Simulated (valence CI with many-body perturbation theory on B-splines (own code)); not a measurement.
Og87+: electric-dipole lines

Computed by relativistic CI+MBPT: three valence electrons over a frozen Dirac-Fock core [Ar] 3d10, radial functions for each j: 11 s, 11 p, 10 d, 8 f, 5 g, 2 h, with the one-electron correlation potential Σ1 (screened to all orders), the two-electron term Σ2, the three-electron term Σ3, Breit, model QED; selected single and double excitations, second order for the rest, scaled by the run's own slope (own B-spline code, finite nucleus).

The last digits are not significant, and no measured levels were compared; by estimate large intervals hold to a few tenths of a per cent, small ones and those within an open d or f shell to about a per cent. The list stops below the first excitations out of the core. The start configuration was taken from a lighter ion of the sequence.

Lines 151 to 200 of 512 in falling wavelength, among levels below 3493.0 eV, chosen from the strongest by gf and those to the six lowest levels. Wavelengths and rates use the calculated energies. Electric multipoles are in the length gauge, E1 and E2 with the static RPA response of the core. Weak lines are less certain than strong ones. Lines between different terms over intervals too small for the method are left out, as are lines whose strength nearly cancels. The highest levels of a list are the least certain.

Levels are named by their leading jj configuration (3d3/2^4 stands for four electrons in 3d with j = 3/2), which in mixed levels can hold well under half, so a name can repeat and another be missing. Letters in brackets count levels of one name in rising energy.

```tsv
λ vac (Å)	Upper	Lower	A (s⁻¹)	S (a.u.) with core polarisation	S without
37.13	(4s 4p3/2 4d3/2) J=7/2	(4s 4p3/2^2) J=5/2	1.86e+10	3.76e-03	3.91e-03
37.11	(4s 4p1/2 4d3/2) J=5/2	(4s 4p1/2 4p3/2) J=3/2 [a]	1.47e+09	2.23e-04	2.29e-04
37.08	(4s 4p3/2 4d3/2) J=1/2 [b]	(4s 4p3/2^2) J=1/2	1.40e+10	7.05e-04	7.25e-04
37.06	(4p1/2 4p3/2 4d3/2) J=3/2 [b]	(4p1/2 4p3/2^2) J=5/2	3.25e+10	3.27e-03	3.38e-03
37.00	(4s 4p1/2 4f5/2) J=5/2 [b]	(4s 4p1/2 4d5/2) J=7/2	1.88e+09	2.82e-04	2.90e-04
36.89	(4p1/2 4p3/2 4d3/2) J=5/2 [b]	(4p1/2 4p3/2^2) J=5/2	6.26e+09	9.30e-04	9.71e-04
36.75	(4p1/2 4p3/2 4d3/2) J=3/2 [b]	(4p1/2 4p3/2^2) J=3/2	1.12e+10	1.10e-03	1.14e-03
36.58	(4p1/2 4p3/2 4d3/2) J=5/2 [b]	(4p1/2 4p3/2^2) J=3/2	2.85e+10	4.14e-03	4.30e-03
36.42	(4s 4p1/2 4f5/2) J=7/2	(4s 4p1/2 4d5/2) J=5/2 [a]	2.61e+08	4.97e-05	5.06e-05
36.37	(4p1/2 4p3/2 4d3/2) J=1/2 [b]	(4p1/2 4p3/2^2) J=3/2	1.04e+11	4.94e-03	5.14e-03
35.77	(4s 4p1/2 4d3/2) J=3/2 [b]	(4s 4p1/2 4p3/2) J=5/2	1.84e+09	1.66e-04	1.68e-04
35.43	(4s 4p1/2 4f5/2) J=5/2 [b]	(4s 4p1/2 4d5/2) J=5/2 [a]	1.23e+10	1.61e-03	1.67e-03
35.38	(4s 4p1/2 4f5/2) J=3/2	(4s 4p1/2 4d5/2) J=5/2 [a]	2.09e+09	1.82e-04	1.90e-04
34.80	(4s 4p3/2 4d3/2) J=3/2 [b]	(4s 4p3/2^2) J=5/2	1.59e+10	1.32e-03	1.36e-03
34.54	(4s 4p1/2 4d3/2) J=1/2	(4s 4p1/2 4p3/2) J=3/2 [a]	2.06e+10	8.39e-04	8.74e-04
34.27	(4s 4p3/2 4d3/2) J=5/2 [b]	(4s 4p3/2^2) J=5/2	1.50e+10	1.79e-03	1.85e-03
34.05	(4s 4p1/2 4d3/2) J=3/2 [b]	(4s 4p1/2 4p3/2) J=3/2 [a]	4.43e+10	3.46e-03	3.58e-03
32.89	(4s 4p1/2 4f7/2) J=7/2 [a]	(4s 4p1/2 4d5/2) J=5/2 [b]	8.63e+09	1.21e-03	1.25e-03
31.99	(4s 4p1/2 4f7/2) J=7/2 [a]	(4s 4p1/2 4d5/2) J=7/2	9.02e+09	1.17e-03	1.21e-03
31.20	(4s 4p1/2 4f7/2) J=7/2 [b]	(4s 4p1/2 4d5/2) J=5/2 [b]	7.45e+11	8.93e-02	9.22e-02
31.16	(4s 4p1/2 4f7/2) J=5/2	(4s 4p1/2 4d5/2) J=3/2	8.83e+11	7.91e-02	8.19e-02
30.96	(4s 4p1/2 4f7/2) J=5/2	(4s 4p1/2 4d5/2) J=5/2 [b]	1.36e+11	1.20e-02	1.24e-02
30.87	(4s^2 4f7/2) J=7/2	(4s^2 4d5/2) J=5/2	9.25e+11	1.07e-01	1.11e-01
30.84	(4p1/2^2 4f7/2) J=7/2	(4p1/2^2 4d5/2) J=5/2	7.18e+11	8.32e-02	8.59e-02
30.81	(4s 4p1/2 4f7/2) J=7/2 [a]	(4s 4p1/2 4d5/2) J=5/2 [a]	8.33e+11	9.63e-02	9.95e-02
30.75	(4s 4p1/2 4f7/2) J=9/2	(4s 4p1/2 4d5/2) J=7/2	7.15e+11	1.03e-01	1.06e-01
30.39	(4s 4p1/2 4f7/2) J=7/2 [b]	(4s 4p1/2 4d5/2) J=7/2	1.02e+11	1.14e-02	1.18e-02
30.17	(4s 4p1/2 4f7/2) J=5/2	(4s 4p1/2 4d5/2) J=7/2	8.40e+09	6.83e-04	7.12e-04
29.85	(4s 4p1/2 4d5/2) J=5/2 [a]	(4s^2 4d3/2) J=3/2	1.61e+09	1.27e-04	1.30e-04
29.32	(4s 4p1/2 4f7/2) J=7/2 [b]	(4s 4p1/2 4d5/2) J=5/2 [a]	8.69e+09	8.65e-04	8.95e-04
29.12	(4s 4p1/2 4f7/2) J=5/2	(4s 4p1/2 4d5/2) J=5/2 [a]	2.32e+10	1.70e-03	1.76e-03
28.13	(4s 4p1/2 4d5/2) J=5/2 [b]	(4s^2 4d3/2) J=3/2	9.68e+09	6.38e-04	6.57e-04
27.97	(4s 4p1/2 4d5/2) J=3/2	(4s^2 4d3/2) J=3/2	1.34e+10	5.78e-04	6.01e-04
27.95	(4p1/2^2 4d5/2) J=5/2	(4s 4p1/2 4d3/2) J=3/2 [b]	7.41e+09	4.79e-04	4.92e-04
26.18	(4p1/2^2 4d5/2) J=5/2	(4s 4p1/2 4d3/2) J=5/2	1.64e+09	8.71e-05	9.12e-05
25.23	(4p1/2^2 4d5/2) J=5/2	(4s 4p1/2 4d3/2) J=3/2 [a]	7.82e+09	3.72e-04	3.84e-04
24.19	(4s 4p3/2 4d5/2) J=5/2 [a]	(4s 4p3/2^2) J=3/2	9.05e+09	3.79e-04	3.95e-04
24.04	(4s 4p1/2 4f5/2) J=5/2 [a]	(4s 4p1/2 4d3/2) J=3/2 [b]	5.68e+10	2.34e-03	2.42e-03
23.97	(4s 4p1/2 4d5/2) J=5/2 [a]	(4s 4p1/2 4p3/2) J=3/2 [b]	3.29e+10	1.34e-03	1.39e-03
23.63	(4s 4p3/2 4d5/2) J=3/2 [a]	(4s 4p3/2^2) J=3/2	1.28e+12	3.33e-02	3.45e-02
23.43	(4s 4p3/2 4d5/2) J=3/2 [a]	(4s 4p3/2^2) J=1/2	3.65e+11	9.26e-03	9.60e-03
23.06	(4s 4p1/2 4d5/2) J=5/2 [a]	(4s 4p1/2 4p3/2) J=5/2	8.26e+10	3.00e-03	3.12e-03
22.92	(4s 4p1/2 4f5/2) J=5/2 [b]	(4s 4p1/2 4d3/2) J=3/2 [b]	1.50e+12	5.36e-02	5.56e-02
22.90	(4s 4p1/2 4f5/2) J=3/2	(4s 4p1/2 4d3/2) J=3/2 [b]	4.11e+11	9.74e-03	1.01e-02
22.87	(4s 4p1/2 4d5/2) J=3/2	(4s 4p1/2 4p3/2) J=1/2	2.33e+12	5.51e-02	5.72e-02
22.85	(4s 4p1/2 4d5/2) J=5/2 [b]	(4s 4p1/2 4p3/2) J=3/2 [b]	2.38e+12	8.42e-02	8.72e-02
22.75	(4s 4p3/2 4d5/2) J=1/2	(4s 4p3/2^2) J=3/2	2.73e+11	3.17e-03	3.29e-03
22.74	(4s 4p1/2 4d5/2) J=3/2	(4s 4p1/2 4p3/2) J=3/2 [b]	6.71e+11	1.56e-02	1.62e-02
22.72	(4s 4p1/2 4f5/2) J=5/2 [a]	(4s 4p1/2 4d3/2) J=5/2	6.26e+10	2.17e-03	2.26e-03
22.68	(4s 4p1/2 4f5/2) J=3/2	(4s 4p1/2 4d3/2) J=1/2	1.57e+12	3.61e-02	3.75e-02
```

Time and hardware: the run behind this took 52 s of wall time on one thread of Intel Xeon Platinum 8488C (Sapphire Rapids). The host was shared, so the time is rough.
